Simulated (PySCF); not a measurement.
One of the candidates below gave these computed data.

All candidates are C9H18Ge.

- Dipole: 0.73 D [B97-2/pcSseg-1]
- 13C NMR: chemical shifts (computed TMS as zero) by class: 143.1 (1 C), 122.4 (1 C), 40.9 (1 C), 39.6 (1 C), 39.0 (1 C), 22.6 (1 C), 21.0 (1 C), 14.7 (1 C), 11.8 (1 C) ppm [GIAO B97-2/pcSseg-1]
- Rotational structure: rotational constants A, B, C: 1.159, 0.763, 0.598 GHz [PBE0-D3(BJ)/def2-SVP]
- 1H NMR: chemical shifts (computed TMS as zero) by class: 5.34 (1 H), 4.24 (1 H), 4.05 (1 H), 1.93 (1 H), 1.82 (1 H), 1.70 (3 H), 1.64 (3 H), 1.50 (1 H), 1.13 (1 H), 0.94 (1 H), 0.92 (3 H), 0.88 (1 H) ppm [GIAO B97-2/pcSseg-1]
- NMR, other nuclei: isotropic shieldings of nuclei other than C and H, by class: 1431 (1 Ge) ppm [GIAO B97-2/pcSseg-1]

The electronic properties come from PySCF, for the isolated species, density fitting. Levels stand in brackets. The structure is a single PBE0-D3(BJ)/def2-SVP conformer in the gas phase; no vibrational or solvent corrections. The calculation is non-relativistic and has no spin–orbit coupling, an omission that weighs most on germanium. Each NMR value is the plain mean over a class of atoms that symmetry, rotation or inversion makes alike.

Problem. Which candidate is it?
A. `C[C@@H]1C[C@@H]1[C@@H]1CCC[CH2][GeH2]1`
B. `C/C=C(/C)[C@@H]1[GeH2][CH2]C[C@H]1C`
C. `CC1=C[C@@H](C(C)C)[Ge@@H]([CH3])[CH2]1`

Solution. B. It is `C/C=C(/C)[C@@H]1[GeH2][CH2]C[C@H]1C`. Numbering: `[CH3:1]/[CH:2]=[C:3](/[CH3:4])[C@@H:5]1[GeH2:6][CH2:7][CH2:8][C@H:9]1[CH3:10]`. 9 carbons fall into 9 classes; from least to most shielded: fully substituted alkene carbon [C3] (143.1 ppm), alkene CH carbon [C2] (122.4 ppm), sp3 CH carbon [C9] (40.9 ppm), ring sp3 carbon bound to germanium [C5] (39.6 ppm), ring CH2 carbon [C8] (39.0 ppm), allylic carbon [C4] (22.6 ppm), methyl carbon [C10] (21.0 ppm), allylic carbon [C1] (14.7 ppm), ring sp3 carbon bound to germanium [C7] (11.8 ppm). Hydrogen classes from least to most shielded: 1 H on an alkene CH carbon, C2 (5.34 ppm), 1 H on a germanium bonded to 2 C and 2 H, Ge6 (4.24 ppm), 1 H on a germanium bonded to 2 C and 2 H, Ge6 (4.05 ppm), 1 H on a ring CH2 carbon, C8 (1.93 ppm), 1 H on an sp3 carbon bound to germanium, C5 (1.82 ppm), 3 H on an allylic carbon, C4 (1.70 ppm), 3 H on an allylic carbon, C1 (1.64 ppm), 1 H on an sp3 CH carbon, C9 (1.50 ppm), 1 H on an sp3 carbon bound to germanium, C7 (1.13 ppm), 1 H on a ring CH2 carbon, C8 (0.94 ppm), 3 H on a methyl carbon, C10 (0.92 ppm, a mean of values up to 0.9 ppm apart in this geometry), 1 H on an sp3 carbon bound to germanium, C7 (0.88 ppm). The other shieldings belong to: 1431 ppm, germanium bonded to 2 C and 2 H [Ge6]. The optimised geometry has point group C1 and is an asymmetric top. NMR values of atoms bound to Ge lack the spin–orbit term that these neighbours bring.

The others, at the same levels:
- `CC1=C[C@@H](C(C)C)[Ge@@H]([CH3])[CH2]1` fails: its computed 13C shifts are 144.4 (1 C), 134.7 (1 C), 42.8 (1 C), 31.8 (1 C), 26.8 (1 C), 25.4 (1 C), 23.6 (1 C), 22.7 (1 C), -6.5 (1 C) ppm, 1H shifts are 5.82 (1 H), 4.70 (1 H), 1.85 (3 H), 1.68 (1 H), 1.62 (1 H), 1.22 (1 H), 1.12 (1 H), 1.09 (3 H), 0.90 (3 H), 0.19 (3 H) ppm and smallest rotational constant is 0.555 GHz (against 0.598 GHz).
- `C[C@@H]1C[C@@H]1[C@@H]1CCC[CH2][GeH2]1` fails: its computed 13C shifts are 36.6 (1 C), 31.5 (1 C), 28.6 (1 C), 27.6 (1 C), 21.9 (1 C), 14.7 (1 C), 13.2 (1 C), 13.1 (1 C), 12.9 (1 C) ppm, 1H shifts are 3.98 (1 H), 3.71 (1 H), 1.98 (1 H), 1.93 (1 H), 1.66 (1 H), 1.29 (1 H), 1.26 (1 H), 1.08 (3 H), 1.05 (1 H), 1.05 (1 H), 0.71 (1 H), 0.65 (1 H), 0.59 (1 H), 0.49 (1 H), 0.35 (1 H), -0.40 (1 H) ppm and rotational constant A is 1.569 GHz (against 1.159 GHz).

Wall-clock times with 28 atoms in the input: B97-2/pcSseg-1 NMR shielding (3 runs), 3.4 to 4.3 min each; PBE0-D3(BJ)/def2-SVP geometry optimisation (3 runs), 6.6 to 17 min each. They ran on one thread of AMD EPYC or Intel Xeon at 2.5 GHz. This isn't a like-for-like benchmark. The hosts were shared with other jobs.
